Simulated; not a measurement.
The numbers below are computed, except where a source is named.
Fr V, configuration [Hg] 6p3. Level of theory: non-relativistic Kohn-Sham, PBE, spin-polarised, spherical densities, point nucleus; open shells are filled with parallel spins first (spin-orbit coupling, left out, can overturn this in heavy ions); relativity is left out, which matters for an element this heavy (a radial shooting solver on a logarithmic mesh with Libxc functionals).

Radial electron density D(r) = 4 pi r^2 rho(r):

```
   r/bohr * D(r) (the largest magnitude, 159, reaches the edge; | marks zero)
 0.001628 |   *
 0.002188 |      *
 0.002942 |          *
 0.003956 |               *
 0.005318 |                      *
  0.00715 |                              *
 0.009613 |                                    *
  0.01292 |                                      *
  0.01738 |                                    *
  0.02336 |                                   *
  0.03141 |                                        *
  0.04223 |                                                  *
  0.05678 |                                                      *
  0.07633 |                                                *
   0.1026 |                                               *
    0.138 |                                                    *
   0.1855 |                                        *
   0.2494 |                                *
    0.338 |                                     *
   0.4545 |                        *
    0.611 |           *
   0.8215 |         *
    1.104 |     *
    1.485 |  *
    1.996 |*
    2.684 *
    3.609 *
    4.852 *
```

D(r) has 4 maxima, at r = 0.0130, 0.0537, 0.135, 0.330 bohr, and minima at 0.0223, 0.0896, 0.240 bohr, inside which lie 1.91, 11.40, 30.66 electrons.

Timing: the run behind this needed 0.3 s of wall time on one thread (processor not recorded).
